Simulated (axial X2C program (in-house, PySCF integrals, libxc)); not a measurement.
Levels of LvF by electron attachment to LvF⁺ (EOM-EA-CCSD)

Computed with an in-house all-electron X2C program for linear molecules (integrals from PySCF): two-component X2C with atomic mean-field Coulomb and Gaunt terms, Gaussian nuclei, basis Lv dyall-acv3z, F dyall-av3z with contracted cores.

R = 2.079 Å (0.920 times 2.260 Å, the PBE0 minimum at charge 0 for the lowest determinant).

Levels of LvF obtained by attaching an electron to LvF⁺:

```json
{"Ω": "3/2", "binding energy (eV)": "6.587", "above lowest (cm⁻¹)": "0", "attached spinor": "89% Lv pπ", "one-particle weight": "0.98"}
{"Ω": "1/2", "binding energy (eV)": "5.251", "above lowest (cm⁻¹)": "10779", "attached spinor": "55% Lv pσ, 16% Lv pπ, 10% Lv sσ", "one-particle weight": "0.98"}
{"Ω": "1/2", "binding energy (eV)": "3.483", "above lowest (cm⁻¹)": "25031", "attached spinor": "76% Lv sσ, 7% Lv dσ", "one-particle weight": "0.99"}
{"Ω": "1/2", "binding energy (eV)": "2.478", "above lowest (cm⁻¹)": "33141", "attached spinor": "66% Lv pπ, 13% Lv pσ, 8% Lv dπ", "one-particle weight": "0.99"}
{"Ω": "3/2", "binding energy (eV)": "1.950", "above lowest (cm⁻¹)": "37398", "attached spinor": "93% Lv pπ", "one-particle weight": "1.00"}
{"Ω": "1/2", "binding energy (eV)": "1.739", "above lowest (cm⁻¹)": "39102", "attached spinor": "67% Lv pσ, 18% Lv pπ, 10% Lv dσ", "one-particle weight": "0.99"}
{"Ω": "3/2", "binding energy (eV)": "1.636", "above lowest (cm⁻¹)": "39931", "attached spinor": "98% Lv dδ", "one-particle weight": "0.99"}
{"Ω": "5/2", "binding energy (eV)": "1.431", "above lowest (cm⁻¹)": "41588", "attached spinor": "100% Lv dδ", "one-particle weight": "0.99"}
{"Ω": "1/2", "binding energy (eV)": "1.199", "above lowest (cm⁻¹)": "43453", "attached spinor": "81% Lv dπ, 11% Lv pπ", "one-particle weight": "0.99"}
{"Ω": "3/2", "binding energy (eV)": "1.129", "above lowest (cm⁻¹)": "44020", "attached spinor": "86% Lv dπ, 6% Lv pπ", "one-particle weight": "0.99"}
```

This point took 20 s on 1 thread of Intel(R) Xeon(R) Processor @ 2.30GHz, on a shared host.

Reference electrons by ω block (each with its −ω partner): 1/2: 34, 3/2: 18, 5/2: 8, 7/2: 2. 12 electrons of LvF⁺ correlated (inner shells frozen), 92 natural virtual spinors (a truncated set); levels can be off by some tenths of an eV. Roots sought by Ω: (1/2: 5, 3/2: 4, 5/2: 2, 7/2: 1); rows need 60 % one-particle weight and stop where some Ω has no more roots. Missing are any skipped roots, higher Ω and states of a further excitation; these come out far too high here and may in truth be low or lowest. T1 of the reference 0.022 (Lee–Taylor). The reference was not checked to be the lowest state of its species. Number of frozen shells: Lv 6 s, 5 p, 4 d, 2 f; F 1 s.
